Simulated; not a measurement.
Consider the cleavage of the Si–Al bond: `C[Si](C)(C)[AlH2]` + HCl → chlorotrimethylsilane + `[AlH3]`.

Calculated with an electronic-structure code (gas phase, PBE0-D4/def2-TZVP geometries, no zero-point term in ΔE). CCSD(T)/CBS is the MP2 limit (def2-TZVPP, def2-QZVPP) plus CCSD(T) − MP2 in def2-TZVPP, frozen cores. This one scheme is used for every species. DFT in def2-TZVPP.

| level | ΔE (kJ/mol) |
| --- | --- |
| ωB97X-V | -130.8 |
| r2SCAN0 | -131.3 |
| CAM-B3LYP | -134.2 |
| MP2/def2-QZVPP | -137.9 |

(1) What does CCSD(T)/CBS give? (Estimate.)

Largest T1 diagnostic among the species: 0.010.

## Answers

(1) The program gave: -127.8 kJ/mol. The listed levels differ from it by -3.0, -3.5, -6.4, -10.1 kJ/mol.

In def2-TZVPP, CCSD(T) changes the Hartree–Fock value by +23.1 kJ/mol (the triples alone add +2.3 kJ/mol) and MP2 changes it by +11.6 kJ/mol. Leaving LDA and LC-ωPBE aside and taking each functional with its dispersion term where it has one, the values, not all of them listed here, spread over 31.5 kJ/mol, from B97M-V to PBE-D4. LDA lies −3.1 kJ/mol from PBE without D4.

CCSD(T)/CBS has its own doubt, a few kJ/mol and more with outer-core shells, so smaller differences from it don't rank the levels.

Wall times of runs on species here (2 to 16 atoms): PBE-D4/def2-TZVPP single point (4 runs), 0.25 to 4.4 s each; CCSD(T)/def2-TZVPP single point (4 runs), 0.25 s to 26 min each. They ran on 2 to 4 threads of Arm Neoverse V1 or Arm Neoverse V2 (where recorded). Some hosts were shared, and the program was a development build.
